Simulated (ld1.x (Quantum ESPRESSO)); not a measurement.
PBE PAW dataset for gold, scalar-relativistic all-electron reference.

ld1.x (Quantum ESPRESSO) 7.5 input, shortened:

```
&input
   title='Au', zed=79., rel=1, dft='PBE', iswitch=3,
   config='[Xe] 4f14 5d10 6s1 6p0'
 /
 &inputp
   pseudotype=3, lpaw=.true., tm=.true., lloc=-1, rcloc=0.50,
   nlcc=.false.,
   which_augfun='PSQ', rmatch_augfun_nc=.true.
 /
8
6S  1  0   1.00   0.00  1.45  1.65  0.0
6S  1  0   0.00   0.75  1.45  1.65  0.0
6P  2  1   0.00   0.00  2.25  3.10  0.0
6P  2  1   0.00   0.75  2.25  3.10  0.0
5D  3  2  10.00   0.00  1.70  2.25  0.0
5D  3  2   0.00  -0.20  1.70  2.25  0.0
4F  4  3  14.00   0.00  0.60  0.65  0.0
4F  4  3   0.00  -3.55  0.60  0.65  0.0
 &test
   configts(1)='4f14 5d10 6s1 6p0'
 /
```

(1) Does this generation succeed?

## Answers

(1) No. ld1.x (Quantum ESPRESSO) 7.5 stopped with "find_q: too many iterations": no Bessel wave vectors were found for the pseudised augmentation function at its matching radius.

The calculation behind this lasted 0.33 s of wall time on one thread (processor not recorded).
